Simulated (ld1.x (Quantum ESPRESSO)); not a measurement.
# francium (Fr) TM: all-electron and pseudo phase curves

francium, norm-conserving Troullier–Martins (Kleinman–Bylander form), made with ld1.x (Quantum ESPRESSO) 7.5 (LDA (PZ), fully relativistic). Core [Xe] 4f14 5d10, reference 6s2 6p6 6d0 7s1 7p0. Waves: 6s (bound): rc 2.55 bohr; 6p (bound): rc 2.60 bohr; 6d (bound, empty): rc 4.20 bohr. Local part: all-electron potential smoothed inside 2.55 bohr (lloc = -1). Core correction: none.

Open shells are filled in proportion to 2j + 1 (rel_dist='average').

Occupied shells without a wave of their own: 7s. They enter only through the test configuration that unscreens the potential.

The phase is arctan(r·u′/u) with u = r·R(r), unwrapped; energies in Ry, scanned from -4 to 5 Ry. A pole is an energy at which the radial function vanishes at the test radius. The pseudo phase is shifted by a multiple of π to meet the all-electron one at the reference energy, and phase errors are pseudo minus all-electron; the curves can meet again beyond the range given. Levels narrower than the energy grid can be missing from the lists of poles.

| channel | radius (bohr) | reference energy (Ry) | poles, all-electron | poles, pseudo | unbroken range about the reference energy with phases within 0.05 rad | phase error 1 Ry above the reference energy (rad) |
| --- | --- | --- | --- | --- | --- | --- |
| s | 4.55 | -2.09 | -2.09, 0.66, 3.85 | -2.09, 0.61, 2.73, 4.80 | below -0.2 | -0.000 |
| p1/2 | 4.55 | -1.16 | -1.13, 1.20, 4.54 | -1.13, 1.18, 4.16 | below 2.2 | -0.002 |
| p3/2 | 4.55 | -0.82 | -0.76, 1.52 | -0.76, 1.45, 4.12 | below 0.3 | -0.018 |
| d3/2 | 4.55 | -0.03 | 0.40, 2.73 | 0.39, 2.49 | below 1.1 | -0.022 |
| d5/2 | 4.55 | -0.02 | 0.45, 2.82 | 0.44, 2.50 | below 1.1 | -0.023 |

Phases in the p3/2 channel:

```csv
E (Ry),all-electron,pseudo
-4.00,1.457,1.457
-3.76,1.453,1.453
-3.52,1.449,1.449
-3.28,1.444,1.444
-3.04,1.438,1.438
-2.80,1.432,1.432
-2.56,1.424,1.424
-2.32,1.416,1.416
-2.08,1.405,1.405
-1.84,1.391,1.391
-1.60,1.373,1.373
-1.36,1.345,1.345
-1.12,1.286,1.286
-0.88,0.532,0.531
-0.64,-1.723,-1.723
-0.40,-1.828,-1.829
-0.16,-1.937,-1.939
0.08,-2.158,-2.167
0.32,-2.898,-2.948
0.56,-4.079,-4.116
0.80,-4.450,-4.467
1.04,-4.587,-4.600
1.28,-4.661,-4.673
1.52,-4.712,-4.726
1.76,-4.754,-4.772
2.00,-4.795,-4.823
2.24,-4.843,-4.894
2.48,-4.912,-5.040
2.72,-5.045,-5.626
2.96,-5.459,-7.258
3.20,-6.904,-7.619
3.44,-7.494,-7.730
3.68,-7.654,-7.788
3.92,-7.727,-7.827
4.16,-7.771,-7.860
4.40,-7.801,-7.892
4.64,-7.824,-7.931
4.88,-7.843,-7.992
```

Time and hardware: the calculation behind this took 7.8 s (wall time) on one thread (processor not recorded).
